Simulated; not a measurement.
Ac, configuration [Rn] 6d1 7s1 7d1 (not the ground configuration). Calculated with a radial shooting solver on a logarithmic mesh with Libxc functionals: scalar-relativistic Kohn-Sham, BLYP, spin-polarised, spherical densities, finite nucleus; open shells are filled with parallel spins first (spin-orbit coupling, left out, can overturn this in heavy ions); Fermi nuclear charge, rms radius 5.6697 fm.

Local quantities along the radius. ELF = 1/(1 + alpha^2) is the electron localisation function; alpha = (tau - tau_W)/tau_unif compares the Pauli kinetic energy density with that of the uniform gas (summed over spins). tau is taken from the large components.

```
   r/bohr * ELF (the largest magnitude, 0.999, reaches the edge; | marks zero)
 0.001141 |                                                      *
 0.001622 |                                                      *
 0.002306 |                                                      *
 0.003279 |                                                      *
   0.0047 |                                                      *
 0.006683 |                                                     *
 0.009502 |                                                 *
  0.01351 |                                 *
  0.01921 |                  *
  0.02732 |                         *
  0.03884 |                                       *
  0.05523 |                                  *
  0.07853 |                  *
   0.1117 |                                 *
   0.1601 |                                *
   0.2276 |                 *
   0.3236 |                                      *
   0.4601 |                         *
   0.6543 |                        *
   0.9303 |                                 *
    1.323 |                   *
    1.881 |                                   *
    2.675 |                       *
    3.803 |                   *
    5.407 |       *
    7.751 |*
    11.02 |    *
    15.67 |  *
    22.28 *
    31.68 *
```

On this mesh the ELF has minima near r = 0.019, 0.079, 0.23, 0.55, 1.3, 7.8 bohr, which separate the shells, and maxima near 0.046 (0.73), 0.13 (0.71), 0.32 (0.71), 0.78 (0.65), 1.9 (0.65), 4.5 (0.36).

Timing: the run behind this took 0.68 s (wall time) on one thread (processor not recorded).
